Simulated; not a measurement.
Consider the isomerisation: `FB1NCO1` → `O/C=N/BF`.

Calculated with an electronic-structure code (gas phase, PBE0-D4/def2-TZVP geometries, no zero-point term in ΔE). CCSD(T)/CBS is the MP2 limit (def2-TZVPP, def2-QZVPP) plus CCSD(T) − MP2 in def2-TZVPP, frozen cores. DFT in def2-TZVPP. B3LYP here is the variant with VWN-RPA as its local correlation; programs differ in this. HSE06 is defined as in plane-wave codes. One conformer a species, not always the lowest.

(1) Is it downhill or uphill in electronic energy at CCSD(T)/CBS, and by how much? (Best estimate.)

(2) What do these levels give: B3LYP-D4, r2SCANh-D4, HSE06-D4, B2PLYP, PBE, BLYP, PBE0, LC-ωPBE, HF/def2-SVP, CCSD(T)/def2-TZVPP, HF/def2-QZVPP, SCS-MP2/def2-QZVPP? (Estimate.)

Largest T1 diagnostic among the species: 0.015.

Answers

(1) The calculation gave: Uphill: ΔE = +87.3 kJ/mol.

(2) The program gave: B3LYP-D4 64.2, r2SCANh-D4 80.6, HSE06-D4 85.9, B2PLYP 71.6, PBE 69.6, BLYP 46.9, PBE0 85.3, LC-ωPBE 98.6, HF/def2-SVP 76.7, CCSD(T)/def2-TZVPP 85.3, HF/def2-QZVPP 75.9, SCS-MP2/def2-QZVPP 86.2 kJ/mol.

Leaving LDA and LC-ωPBE aside and taking each functional with its dispersion term where it has one, the values, not all of them listed here, spread over 46.1 kJ/mol, from BLYP-D4 to PBE-QIDH. LDA lies +19.9 kJ/mol from PBE without D4. At CCSD(T), def2-SVP lies −4.5 kJ/mol from the extrapolated value and def2-TZVPP −2.0 kJ/mol. From BLYP to BHLYP (50 % exact exchange), in def2-TZVPP and without D4, ΔE moves by +30.2 kJ/mol.

Wall-clock times of runs on species here (8 atoms): BLYP-D4/def2-TZVPP single point (2 runs), 0.95 to 1.6 s each; B3LYP-D4/def2-TZVPP single point (2 runs), 1.6 to 2.9 s each; MP2/def2-QZVPP single point (2 runs), 7.5 to 14 s each; PBE0-D4/def2-TZVP vibrational analysis (2 runs), 42 to 85 s each. They ran on 2 threads of AMD EPYC 9R45 or Arm Neoverse V2. The hosts were shared with other jobs. The program was a development build.
